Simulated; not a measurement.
Results of a calculation; reference values are marked as such.
Species: the tungsten ion W+. Configuration: [Xe] 4f14 5d4 6s1.

Code: a radial shooting solver on a logarithmic mesh with Libxc functionals. Model: Dirac Kohn-Sham, PBE, spin-unpolarised, spherical densities, finite nucleus; open shells fill j = l - 1/2 first; Fermi nuclear charge, rms radius 5.3658 fm.

Energy parts (eV):
| part | energy |
|---|---|
| total | -439819.42 |
| kinetic | 495291.94 |
| electron-nucleus | -1097910.69 |
| Hartree | 171639.69 |
| exchange-correlation | -8840.36 |

Orbitals (lengths in bohr, moments of r in powers of bohr; <r^-3> diverges for s and p1/2; r(90%) holds 90 % of the orbital's charge):
1s1/2: occ. 2; eigenvalue (eV) -69378.73; r(90%) 0.0334; <1/r> 87.04; small-component weight 7.79e-02
2s1/2: occ. 2; eigenvalue (eV) -11972.71; r(90%) 0.120; <1/r> 21.18; small-component weight 1.76e-02
2p1/2: occ. 2; eigenvalue (eV) -11451.92; r(90%) 0.106; <1/r> 21.15; small-component weight 1.77e-02
2p3/2: occ. 4; eigenvalue (eV) -10099.25; r(90%) 0.116; <r^-3> 16330; <1/r> 17.77; small-component weight 1.60e-02
3s1/2: occ. 2; eigenvalue (eV) -2762.546; r(90%) 0.295; <1/r> 7.776; small-component weight 5.81e-03
3p1/2: occ. 2; eigenvalue (eV) -2530.034; r(90%) 0.287; <1/r> 7.692; small-component weight 5.75e-03
3p3/2: occ. 4; eigenvalue (eV) -2237.541; r(90%) 0.307; <r^-3> 3693; <1/r> 6.817; small-component weight 5.26e-03
3d3/2: occ. 4; eigenvalue (eV) -1845.169; r(90%) 0.280; <r^-3> 638.4; <1/r> 6.711; small-component weight 5.14e-03
3d5/2: occ. 6; eigenvalue (eV) -1781.559; r(90%) 0.286; <r^-3> 543.0; <1/r> 6.504; small-component weight 5.01e-03
4s1/2: occ. 2; eigenvalue (eV) -575.3367; r(90%) 0.646; <1/r> 3.267; small-component weight 1.91e-03
4p1/2: occ. 2; eigenvalue (eV) -478.8029; r(90%) 0.662; <1/r> 3.157; small-component weight 1.82e-03
4p3/2: occ. 4; eigenvalue (eV) -411.0221; r(90%) 0.709; <r^-3> 856.3; <1/r> 2.853; small-component weight 1.63e-03
4d3/2: occ. 4; eigenvalue (eV) -252.2797; r(90%) 0.757; <r^-3> 129.7; <1/r> 2.638; small-component weight 1.44e-03
4d5/2: occ. 6; eigenvalue (eV) -239.7897; r(90%) 0.774; <r^-3> 108.0; <1/r> 2.565; small-component weight 1.39e-03
5s1/2: occ. 2; eigenvalue (eV) -85.8253; r(90%) 1.54; <1/r> 1.262; small-component weight 4.25e-04
5p1/2: occ. 2; eigenvalue (eV) -57.2983; r(90%) 1.72; <1/r> 1.131; small-component weight 3.49e-04
5p3/2: occ. 4; eigenvalue (eV) -47.5241; r(90%) 1.88; <r^-3> 120.9; <1/r> 1.023; small-component weight 2.97e-04
4f5/2: occ. 6; eigenvalue (eV) -41.2742; r(90%) 1.00; <r^-3> 19.62; <1/r> 2.100; small-component weight 9.81e-04
4f7/2: occ. 8; eigenvalue (eV) -39.0375; r(90%) 1.02; <r^-3> 18.68; <1/r> 2.069; small-component weight 9.59e-04
6s1/2: occ. 1; eigenvalue (eV) -12.0452; r(90%) 4.35; <1/r> 0.4254; small-component weight 5.61e-05
5d3/2: occ. 4; eigenvalue (eV) -11.9073; r(90%) 3.07; <r^-3> 8.260; <1/r> 0.6767; small-component weight 1.32e-04
5d5/2: occ. 0; eigenvalue (eV) -11.1431; r(90%) 3.19; <r^-3> 6.595; <1/r> 0.6507; small-component weight 1.23e-04

The highest occupied level is 5d3/2 at -11.907 eV. The electron density at the nucleus is 1.424e+06 e/bohr^3.

The run behind this took 0.24 s on one thread (processor not recorded).
